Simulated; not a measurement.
`OC1CB1F` + H₂ → `FB1CC1` + H₂O  (hydrogenolysis of a C–O bond)

Gas-phase electronic energies from the program, PBE0-D4/def2-TZVP geometries. CBS: MP2 limit from def2 TZ/QZ plus the TZ coupled-cluster correction, frozen cores. This one scheme is used for every species. Functionals use def2-TZVPP. B3LYP here is the variant with VWN-RPA as its local correlation; programs differ in this. HSE06 is defined as in plane-wave codes. One conformer a species, not always the lowest.

`OC1CB1F`:

```xyz
9

O    -1.231   -1.069    0.430
C    -0.285   -0.422   -0.380
C     0.029    1.077   -0.030
B     1.088    0.013    0.122
F     2.248   -0.323    0.628
H    -0.912   -1.954    0.621
H    -0.458   -0.545   -1.451
H    -0.402    1.438    0.905
H    -0.078    1.784   -0.845
```

H₂:

```xyz
2

H     0.048   -0.311    0.200
H    -0.048    0.311   -0.200
```

`FB1CC1`:

```xyz
8

F    -1.820   -0.959    1.011
B    -0.780   -0.411    0.433
C    -0.033   -0.100   -0.842
C     0.515    0.353    0.575
H     0.541   -0.863   -1.359
H    -0.363    0.694   -1.507
H     1.422   -0.136    0.918
H     0.519    1.422    0.770
```

H₂O:

```xyz
3

O     0.031    0.308   -0.236
H    -0.198   -0.592   -0.477
H     0.168    0.285    0.713
```

```csv
level,ΔE (kcal/mol),difference from CCSD(T)/CBS
HSE06-D4,-28.5,1.5
PBE,-27.3,2.7
PBE0,-29.1,0.9
B3LYP,-28.8,1.2
CAM-B3LYP,-28.7,1.3
SCS-MP2/def2-TZVPP,-29.6,0.4
CCSD(T)/def2-TZVPP,-29.2,0.8
HF/def2-QZVPP,-32.0,-2.0
MP2/def2-QZVPP,-30.5,-0.5
SCS-MP2/def2-QZVPP,-30.1,-0.1
CCSD(T)/CBS,-30.0,0
```

Largest T1 diagnostic among the species: 0.012.

In def2-TZVPP, CCSD(T) changes the Hartree–Fock value by +2.6 kcal/mol (the triples alone add +0.9 kcal/mol) and MP2 changes it by +1.8 kcal/mol. From r2SCAN to r2SCAN0 (25 % exact exchange), in def2-TZVPP and without D4, ΔE moves by −1.5 kcal/mol.

CCSD(T)/CBS has its own doubt, a few kJ/mol and more with outer-core shells, so smaller differences from it don't rank the levels.

Wall-clock times of runs on species here (2 to 9 atoms): CCSD(T)/def2-QZVPP single point (2 runs), 0.15 to 1.4 s each; PBE0-D4/def2-TZVPP single point (4 runs), 0.05 to 3.4 s each; PBE0-D4/def2-TZVP relaxation (4 runs), 0.15 to 40 s each; CCSD(T)/def2-TZVPP single point (4 runs), 0.1 s to 2.4 min each; MP2/def2-QZVPP single point (2 runs), 13 to 27 s each; PBE0-D4/def2-TZVP vibrational analysis (4 runs), 0.15 s to 2.4 min each. They ran on 2 threads of Arm Neoverse V1 (where recorded). Some hosts were shared with other jobs. The program was a development build.
